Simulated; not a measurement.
The same substitution along the group B, Al, Ga, In.

Isolated molecules relaxed with PBE0-D4/def2-TZVP; ΔE leaves out vibrations. CBS: MP2 limit from def2 TZ/QZ plus the TZ coupled-cluster correction, frozen cores. This one scheme is used for every species. Elements past krypton have def2 core potentials. For Br, Ga, In outer-core shells are correlated without core-valence functions, which leaves a few kJ/mol of doubt a bond. Scalar relativity is left out up to krypton. One conformer a species, not always the lowest. Close contacts that the SMILES don't draw, and that count in the energies: Br···In 3.07 Å in `[CH3][InH][CH2]Br`; Br···B 2.47 Å in `CBCBr`; Br···Ga 2.83 Å in `[CH3][GaH][CH2]Br`.

Q: Order these by ΔE at CCSD(T)/CBS, lowest first. (An estimate is asked.)
A. `CBCBr` + HBr → `BrCBr` + `BC`
B. `[CH3][GaH][CH2]Br` + HBr → `BrCBr` + `[CH3][GaH2]`
C. `[CH3][InH][CH2]Br` + HBr → `BrCBr` + `[CH3][InH2]`

A: C (+66.9 kJ/mol), B (+76.8 kJ/mol), A (+92.0 kJ/mol).

Largest T1 diagnostic: 0.013, for `[CH3][InH2]`.

Wall times of runs on species here (2 to 10 atoms): PBE0-D4/def2-TZVP relaxation (8 runs), 2.5 s to 3 min each; PBE0-D4/def2-TZVP vibrational analysis (5 runs), 3.5 to 88 s each. They ran on 2 to 4 threads of various AMD EPYC and Arm Neoverse processors (where recorded). Some hosts were shared, and the program was a development build.
